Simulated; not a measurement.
The numbers below are computed, except where a source is named.
The phosphorus ion P3+, 12 electrons, occupied as [He] 2s1.75 2p6 3s2 4s0.25 (fractional occupations, a model configuration). Code: a radial shooting solver on a logarithmic mesh with Libxc functionals. Model: scalar-relativistic Kohn-Sham, SOGGA, spin-polarised, spherical densities, finite nucleus; open shells are filled with parallel spins first; Fermi nuclear charge, rms radius 3.1889 fm.

Radial electron density D(r) = 4 pi r^2 rho(r):

r (bohr)  D(r) (e/bohr)  spin D(r)
0.008237          1.488     0.0135
0.01073           2.335     0.0212
0.01385           3.537     0.0319
0.0179            5.213     0.0467
0.0233            7.498     0.0663
0.0301            10.19     0.0880
0.0392            13.15      0.109
0.05063           15.64      0.120
0.06541           16.97      0.111
0.08517           16.47     0.0763
0.11              14.32     0.0268
0.1433            11.75  -0.000938
0.1851            10.84     0.0522
0.239             12.36      0.214
0.3113            14.93      0.430
0.4021            15.36      0.544
0.5194            12.23      0.467
0.6763            7.027      0.267
0.8736            3.254      0.113
1.138             1.903     0.0524
1.469             1.660     0.0217
1.898             1.110   -0.00159
2.472            0.4393     0.0321
3.193            0.1653     0.0886
4.124           0.08674     0.0807
5.37            0.02866     0.0285
6.937          0.003798    0.00380
9.033         0.0001316   0.000132

D(r) has 2 maxima, at r = 0.0703, 0.368 bohr, and minima at 0.179 bohr, inside which lie 2.19 electrons.

Timing: the calculation behind this took 0.11 s (wall time) on one thread (processor not recorded).
